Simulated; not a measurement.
Results of a calculation; reference values are marked as such.
Species: Lr3+. Configuration: [Rn] 5f14. Code: a radial shooting solver on a logarithmic mesh with Libxc functionals. Model: Dirac Kohn-Sham, PBEsol, spin-unpolarised, spherical densities, finite nucleus; Fermi nuclear charge, rms radius 5.95 fm (estimated from 0.836 A^(1/3) + 0.57 fm).

Normalised radial functions P(r) = r R(r) (large component), r in bohr:

```
   r/bohr * 6p3/2, o 5f7/2 (the largest magnitude, 1.08, reaches the edge; | marks zero, & curves that meet)
0.0006572                             &
 0.000759                             &
0.0008766                             &
  0.00102                             &
 0.001179                             &
 0.001361                             &
 0.001572                             &
  0.00183                             &
 0.002113                             &
 0.002441                             &
 0.002841                             &
 0.003281                             &
  0.00379                             &
 0.004412                             o*
 0.005095                             o*
 0.005884                             o*
 0.006795                             o*
 0.007911                             o*
 0.009136                             o *
  0.01055                             o *
  0.01228                             o  *
  0.01419                             o  *
  0.01638                             o   *
  0.01907                             o   *
  0.02203                             o   *
  0.02544                             o   *
  0.02938                             o   *
   0.0342                             o   *
   0.0395                             |o *
  0.04562                             |o*
   0.0531                             * o
  0.06133                           * | o
  0.07083                         *   |  o
  0.08245                        *    |    o
  0.09523                       *     |      o
     0.11                       *     |       o
    0.127                         *   |          o
   0.1479                             *            o
   0.1708                             |  *          o
   0.1972                             |      *       o
   0.2296                             |       *    o
   0.2651                             |      *   o
   0.3062                             |   * o
   0.3565                           * o
   0.4117                     &       |
   0.4754              o  *           |
   0.5491        o        *           |
   0.6392    o                *       |
   0.7382  o                         *|
   0.8526  o                          |       *
   0.9925     o                       |               *
    1.146        o                    |                    *
    1.324            o                |                       *
    1.541                o            |                      *
     1.78                   o         |                   *
    2.055                      o      |              *
    2.374                        o    |          *
    2.763                          o  |      *
    3.192                           o |   *
    3.686                            o| *
    4.291                             o*
    4.955                             &
```

6p3/2: eigenvalue -51.294 eV, 4 radial nodes at r = 0.0541, 0.151, 0.340, 0.749 bohr, <r> = 1.56 bohr, 90 % of the charge inside 2.25 bohr. 5f7/2: eigenvalue -36.042 eV, 1 radial node at r = 0.353 bohr, <r> = 1.00 bohr, 90 % of the charge inside 1.59 bohr.

The run behind this took 0.27 s of wall time on one thread (processor not recorded).
